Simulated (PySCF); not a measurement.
PySCF input (M06-2X/def2-TZVPD):

```python
from pyscf import gto, scf, dft

mol = gto.M(
    atom='''
    Si   -0.00000000   -0.00000000   -1.60880547
    Br    0.00000000    0.00000000    0.64352219
    ''',
    basis='def2-tzvpd',
    charge=-1,
    spin=2,
    symmetry='C2v',
    verbose=4,
)

mf = dft.UKS(mol, xc='m062x').density_fit(auxbasis='def2-universal-jkfit')
mf.grids.level = 4
mf.conv_tol = 1e-9
mf.max_cycle = 100
mf.max_memory = 1500
mf.kernel()
if not mf.converged:
    mf = mf.newton()
    mf.kernel(mf.make_rdm1())
mf.analyze()
```

Output:

```
PySCF version 2.14.0

[INPUT] verbose = 4
[INPUT] num. atoms = 2
[INPUT] num. electrons = 50
[INPUT] charge = -1
[INPUT] spin (= nelec alpha-beta = 2S) = 2
[INPUT] symmetry C2v subgroup None
[INPUT] Mole.unit = angstrom
[INPUT] Symbol           X                Y                Z      unit          X                Y                Z       unit  Magmom
[INPUT]  1 Si     0.000000000000   0.000000000000  -1.608805470000 AA    0.000000000000   0.000000000000  -3.040201726002 Bohr   0.0
[INPUT]  2 Br     0.000000000000   0.000000000000   0.643522190000 AA    0.000000000000   0.000000000000   1.216080694180 Bohr   0.0

nuclear repulsion = 115.123939538531
point group symmetry = Coov, use subgroup C2v
symmetry origin: [0.00000000e+00 0.00000000e+00 2.69960852e-09]
symmetry axis x: [1. 0. 0.]
symmetry axis y: [0. 1. 0.]
symmetry axis z: [0. 0. 1.]
num. orbitals of irrep A1 = 44
num. orbitals of irrep A2 = 10
num. orbitals of irrep B1 = 23
num. orbitals of irrep B2 = 23
number of shells = 34
number of NR pGTOs = 181
number of NR cGTOs = 100
basis = def2-tzvpd
ecp = {}

******** <class 'pyscf.df.df_jk.DFSymAdaptedUKS'> ********
method = DFSymAdaptedUKS
initial guess = minao
damping factor = 0
level_shift factor = 0
DIIS = <class 'pyscf.scf.diis.CDIIS'>
diis_start_cycle = 1
diis_space = 8
diis_damp = 0
SCF conv_tol = 1e-09
SCF conv_tol_grad = None
SCF max_cycles = 100
direct_scf = False
number electrons alpha = 26  beta = 24
XC library pyscf.dft.libxc version 7.1.2
    S. Lehtola, C. Steigemann, M. J. T. Oliveira, and M. A. L. Marques,  SoftwareX 7, 1–5 (2018)
XC functionals = m062x
    Y. Zhao and D. G. Truhlar,  Theor. Chem. Acc. 120, 215 (2008)
    Y. Zhao and D. G. Truhlar,  Theor. Chem. Acc. 120, 215 (2008)
radial grids:
    Treutler-Ahlrichs [JCP 102, 346 (1995); DOI:10.1063/1.469408] (M4) radial grids

becke partition: Becke, JCP 88, 2547 (1988); DOI:10.1063/1.454033
pruning grids: <function nwchem_prune>
grids dens level: 4
symmetrized grids: C2v
atomic radii adjust function: <function treutler_atomic_radii_adjust>
small_rho_cutoff = 0
Freeze 0 electrons in irreps []
    50 free electrons in irreps A1 A2 B1 B2
Set gradient conv threshold to 3.16228e-05
[...]
beta  HOMO (A1) = -0.116435918891812  LUMO (A1) = 0.127136064969484
  HOMO = -0.0010475898509  LUMO = 0.127136064969  gap/eV = 3.48805
Extra cycle  E= -2863.68792112918  delta_E= -1.14e-11  |g|= 1.42e-06  |ddm|= 7.17e-06
converged SCF energy = -2863.68792112918  <S^2> = 2.0082008  2S+1 = 3.0054622
**** SCF Summaries ****
Total Energy =                       -2863.687921129183906
Nuclear Repulsion Energy =             115.123939538530550
One-electron Energy =                -4224.041091134632552
Two-electron Energy =                 1245.229230466918352
Two-electron Coulomb Energy =         1357.703329550035733
DFT Exchange-Correlation Energy =     -112.474099083117309
HOMO-LUMO gap [eV] =                     3.488054912772014
Wave-function symmetry = A2
alpha occupancy for each irrep:     A1   A2   B1   B2
                                    13    1    6    6
beta  occupancy for each irrep:     A1   A2   B1   B2
                                    13    1    5    5
**** MO energy ****
alpha MO #1 (A1 #1), energy= -485.169149890672 occ= 1
alpha MO #2 (A1 #2), energy= -66.8061639825654 occ= 1
alpha MO #3 (A1 #3), energy= -63.1545188511022 occ= 1
alpha MO #4 (A1 #4), energy= -56.9727763938946 occ= 1
alpha MO #5 (B1 #1), energy= -56.9722797119405 occ= 1
alpha MO #6 (B2 #1), energy= -56.9722797119406 occ= 1
alpha MO #7 (A1 #5), energy= -8.82078150419082 occ= 1
alpha MO #8 (A1 #6), energy= -6.64098580346633 occ= 1
alpha MO #9 (B1 #2), energy= -6.63831901885744 occ= 1
alpha MO #10 (B2 #2), energy= -6.63831901885744 occ= 1
alpha MO #11 (A1 #7), energy= -5.33944541798536 occ= 1
alpha MO #12 (B1 #3), energy= -3.65172656508728 occ= 1
alpha MO #13 (B2 #3), energy= -3.65172656508727 occ= 1
alpha MO #14 (A1 #8), energy= -3.64786048027948 occ= 1
alpha MO #15 (A1 #9), energy= -2.67492864928207 occ= 1
alpha MO #16 (B1 #4), energy= -2.67378106174627 occ= 1
alpha MO #17 (B2 #4), energy= -2.67378106174627 occ= 1
alpha MO #18 (A1 #10), energy= -2.67087169328576 occ= 1
alpha MO #19 (A2 #1), energy= -2.67087037892091 occ= 1
alpha MO #20 (A1 #11), energy= -0.662593851832321 occ= 1
alpha MO #21 (A1 #12), energy= -0.326502794198287 occ= 1
alpha MO #22 (B1 #5), energy= -0.185065519884505 occ= 1
alpha MO #23 (B2 #5), energy= -0.185065519884505 occ= 1
alpha MO #24 (A1 #13), energy= -0.152879780277907 occ= 1
alpha MO #25 (B1 #6), energy= -0.00104758985090747 occ= 1
alpha MO #26 (B2 #6), energy= -0.00104758985090392 occ= 1
alpha MO #27 (A1 #14), energy= 0.12945846819637 occ= 0
alpha MO #28 (B1 #7), energy= 0.164241854232392 occ= 0
alpha MO #29 (B2 #7), energy= 0.164241854232395 occ= 0
alpha MO #30 (A1 #15), energy= 0.186265115270933 occ= 0
alpha MO #31 (A1 #16), energy= 0.210123250864823 occ= 0
alpha MO #32 (A2 #2), energy= 0.263136538591882 occ= 0
alpha MO #33 (A1 #17), energy= 0.263137082186157 occ= 0
alpha MO #34 (A1 #18), energy= 0.282414112096557 occ= 0
alpha MO #35 (B1 #8), energy= 0.292102702388457 occ= 0
alpha MO #36 (B2 #8), energy= 0.292102702388458 occ= 0
alpha MO #37 (A1 #19), energy= 0.3281956703592 occ= 0
alpha MO #38 (A2 #3), energy= 0.349368560019533 occ= 0
alpha MO #39 (A1 #20), energy= 0.349371418130226 occ= 0
alpha MO #40 (A1 #21), energy= 0.349617343616567 occ= 0
alpha MO #41 (B1 #9), energy= 0.353548570478191 occ= 0
alpha MO #42 (B2 #9), energy= 0.353548570478181 occ= 0
alpha MO #43 (B1 #10), energy= 0.442477465896593 occ= 0
alpha MO #44 (B2 #10), energy= 0.442477465896594 occ= 0
alpha MO #45 (A1 #22), energy= 0.517433239431881 occ= 0
alpha MO #46 (A2 #4), energy= 0.539070794790306 occ= 0
alpha MO #47 (A1 #23), energy= 0.539084677328397 occ= 0
alpha MO #48 (B1 #11), energy= 0.546356483684177 occ= 0
alpha MO #49 (B2 #11), energy= 0.546356483684167 occ= 0
alpha MO #50 (A1 #24), energy= 0.547517132802519 occ= 0
alpha MO #51 (B1 #12), energy= 0.625642931456684 occ= 0
alpha MO #52 (B2 #12), energy= 0.625642931456676 occ= 0
alpha MO #53 (A1 #25), energy= 0.676551114645222 occ= 0
alpha MO #54 (A2 #5), energy= 0.684076959971942 occ= 0
alpha MO #55 (A1 #26), energy= 0.684077104275622 occ= 0
alpha MO #56 (A1 #27), energy= 0.711327334893209 occ= 0
alpha MO #57 (B1 #13), energy= 0.742747965540435 occ= 0
alpha MO #58 (B2 #13), energy= 0.742747965540443 occ= 0
alpha MO #59 (A1 #28), energy= 0.811042373712205 occ= 0
alpha MO #60 (B1 #14), energy= 1.20910779296254 occ= 0
alpha MO #61 (B2 #14), energy= 1.20910779296253 occ= 0
alpha MO #62 (A2 #6), energy= 1.20921226163759 occ= 0
alpha MO #63 (A1 #29), energy= 1.20924099889739 occ= 0
alpha MO #64 (A1 #30), energy= 1.23749322165661 occ= 0
alpha MO #65 (B1 #15), energy= 1.24270986565447 occ= 0
alpha MO #66 (B2 #15), energy= 1.24270986565448 occ= 0
alpha MO #67 (A2 #7), energy= 1.26342687425444 occ= 0
alpha MO #68 (A1 #31), energy= 1.26348522128167 occ= 0
alpha MO #69 (A1 #32), energy= 1.27054141734762 occ= 0
alpha MO #70 (B1 #16), energy= 1.36993973655495 occ= 0
alpha MO #71 (B2 #16), energy= 1.36993973655497 occ= 0
alpha MO #72 (A1 #33), energy= 1.4231499580739 occ= 0
alpha MO #73 (B1 #17), energy= 1.46827359239919 occ= 0
alpha MO #74 (B2 #17), energy= 1.46827359239913 occ= 0
alpha MO #75 (A1 #34), energy= 1.68284103650907 occ= 0
alpha MO #76 (A2 #8), energy= 1.73650595537852 occ= 0
alpha MO #77 (A1 #35), energy= 1.7365181644944 occ= 0
alpha MO #78 (B1 #18), energy= 1.7540495328776 occ= 0
alpha MO #79 (B2 #18), energy= 1.7540495328776 occ= 0
alpha MO #80 (B1 #19), energy= 1.76523931164309 occ= 0
alpha MO #81 (B2 #19), energy= 1.76523931164309 occ= 0
alpha MO #82 (A1 #36), energy= 1.82696389487289 occ= 0
alpha MO #83 (A2 #9), energy= 1.82697714348652 occ= 0
alpha MO #84 (B1 #20), energy= 1.9311478316412 occ= 0
alpha MO #85 (B2 #20), energy= 1.93114783164125 occ= 0
alpha MO #86 (A1 #37), energy= 1.99920694226846 occ= 0
alpha MO #87 (A1 #38), energy= 2.03153648591135 occ= 0
alpha MO #88 (B1 #21), energy= 2.13568885239821 occ= 0
alpha MO #89 (B2 #21), energy= 2.13568885239823 occ= 0
alpha MO #90 (A1 #39), energy= 2.40820099145292 occ= 0
alpha MO #91 (A1 #40), energy= 4.38774901631198 occ= 0
alpha MO #92 (A2 #10), energy= 4.38785179803783 occ= 0
alpha MO #93 (B1 #22), energy= 4.41043489715456 occ= 0
alpha MO #94 (B2 #22), energy= 4.41043489715458 occ= 0
alpha MO #95 (A1 #41), energy= 4.47198131938468 occ= 0
alpha MO #96 (B1 #23), energy= 6.31871273162455 occ= 0
alpha MO #97 (B2 #23), energy= 6.31871273162452 occ= 0
alpha MO #98 (A1 #42), energy= 6.54711753843831 occ= 0
alpha MO #99 (A1 #43), energy= 7.8484907438992 occ= 0
alpha MO #100 (A1 #44), energy= 9.95464608301191 occ= 0
beta  MO #1 (A1 #1), energy= -485.168654129325 occ= 1
beta  MO #2 (A1 #2), energy= -66.7973351401843 occ= 1
```
